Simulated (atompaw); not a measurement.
# As: PAW (atompaw) pseudisation with LDA (PW92), scalar-relativistic reference atom.

arsenic (As), PAW, made with atompaw 4.2.0.5 (LDA (PW92), scalar-relativistic). Core [Ar], reference 3d10 4s2 4p2 (charge +1). Waves: 4s (bound): rc 2.30 bohr; 4s channel at -1 Ry: rc 1.55 bohr; 4p (bound): rc 2.30 bohr; 4p channel at -0.4 Ry: rc 2.30 bohr; 3d (bound): rc 0.70 bohr; 3d channel at -1.6 Ry: rc 0.70 bohr. Local part: troulliermartins scheme with l = 3 at 1 Ry, radius 2.15 bohr. Core correction: smooth core density matched at 1.30 bohr. Augmentation charge: sinc compensation charge, radius 1.70 bohr; PAW radius 2.30 bohr; waves and projectors: modrrkj vanderbiltortho.

All-electron outer shells of the reference configuration (LDA (PW92), scalar-relativistic, ld1.x):

| shell | level (eV) | outermost node (bohr) | outermost maximum (bohr) |
| --- | --- | --- | --- |
| 3p | -143.22 | 0.22 | 0.52 |
| 3d | -50.68 | – | 0.47 |
| 4s | -23.60 | 0.73 | 1.59 |
| 4p | -13.54 | 0.78 | 1.90 |

Q: Does the generator finish with these settings?

A: No. atompaw 4.2.0.5 stopped with "atompaw: The overlap operator has at least one negative eigenvalue!": the overlap operator built from these waves and projectors is not positive definite.

The atompaw run behind this lasted 3.2 s of wall time on one thread (processor not recorded).
